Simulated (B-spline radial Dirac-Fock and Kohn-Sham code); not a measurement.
## The L3-M23M23 Auger spectrum of Th²⁺

System: Th²⁺ in the configuration 1s2 2s2 2p6 3s2 3p6 3d10 4s2 4p6 4d10 4f14 5s2 5p6 5d10 5f1 6s2 6p6 6d1, inside a Watson sphere of charge -2 and radius 3 Å (a model of the Madelung potential; inside it an electron's potential energy is raised by 9.6 eV).

Level of theory: ΔSCF Dirac-Fock with Breit, self-energy and vacuum polarisation, finite nucleus, configuration average; an atomic code on a B-spline grid. The two-hole levels come from diagonalising the Coulomb interaction among the jj configurations; intensities are independent-particle Coulomb rates. Kinetic energies are from the vacuum level. No correlation. Open outer shells are spectators and are not coupled to the holes.

```
kinetic energy (eV)  J  leading jj holes (weight)  leading LS term (weight)  intensity (%)
             6515.7  0                M2M2 (1.00)                ³P0 (0.65)            0.0
             7311.2  2                M2M3 (1.00)                ¹D2 (0.68)           32.6
             7323.3  1                M2M3 (1.00)                ³P1 (1.00)           14.3
             8082.9  0                M3M3 (1.00)                ¹S0 (0.65)           12.6
             8106.9  2                M3M3 (1.00)                ³P2 (0.68)           40.5
```

The strongest line, by its leading LS label ³P2, lies at 8106.9 eV. The mean weight of the leading component is 1.00 in jj and 0.73 in LS coupling, so jj labels describe these levels better.

Values without a named source are computed, but for edge energies of neutral atoms, which are taken from tables.
